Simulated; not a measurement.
All-electron atom: Fe II in [Ar] 3d6 4s1.

Calculated with a radial shooting solver on a logarithmic mesh with Libxc functionals: Dirac Kohn-Sham, PBE, spin-unpolarised, spherical densities, finite nucleus; open shells fill j = l - 1/2 first; Fermi nuclear charge, rms radius 3.7377 fm.

Energy parts (Ry):
part                       energy
total                 -2544.31932
kinetic                2579.73346
electron-nucleus      -6074.17757
Hartree                1060.92043
exchange-correlation   -110.79565

Orbitals (lengths in bohr, moments of r in powers of bohr; r(90%) holds 90 % of the orbital's charge):
| orbital | occ. | eigenvalue (Ry) | <r> | <1/r> | r(90%) |
|---|---|---|---|---|---|
| 1s1/2 | 2 | -514.9212 | 0.05845 | 25.98 | 0.104 |
| 2s1/2 | 2 | -60.84185 | 0.2667 | 5.580 | 0.414 |
| 2p1/2 | 2 | -52.54477 | 0.2334 | 5.526 | 0.383 |
| 2p3/2 | 4 | -51.62734 | 0.2365 | 5.427 | 0.387 |
| 3s1/2 | 2 | -7.53222 | 0.8110 | 1.749 | 1.22 |
| 3p1/2 | 2 | -5.11267 | 0.8519 | 1.620 | 1.31 |
| 3p3/2 | 4 | -4.99958 | 0.8613 | 1.598 | 1.33 |
| 3d3/2 | 4 | -1.17728 | 1.109 | 1.222 | 1.94 |
| 3d5/2 | 2 | -1.16595 | 1.115 | 1.216 | 1.95 |
| 4s1/2 | 1 | -0.90573 | 2.712 | 0.4795 | 4.06 |
| 4p1/2 | 0 | -0.54317 | 3.429 | 0.3738 | 5.20 |
| 4p3/2 | 0 | -0.53721 | 3.459 | 0.3702 | 5.25 |

The highest occupied level is 4s1/2 at -12.323 eV. For comparison, the ionisation energy in NIST's Atomic Spectra Database is 16.199 eV (measured). In exact Kohn-Sham theory the highest level is minus the ionisation energy, but local and semilocal functionals leave it too shallow, through self-interaction and a potential that decays too fast; potentials with the right tail come closer. The density falls to 0.001 e/bohr^3 at r = 3.88 bohr. Summed over all electrons, <r^2> = 25.56 bohr^2, which gives a Langevin (diamagnetic) susceptibility term of -20.2 x 10^-6 cm^3/mol. The electron density at the nucleus is 1.51e+04 e/bohr^3.

Beside tabulated values, note that spin-unpolarised runs miss the spin-polarisation part of the exchange energy of open shells.

Run time: the run behind this needed 0.11 s (wall time) on one thread (processor not recorded).
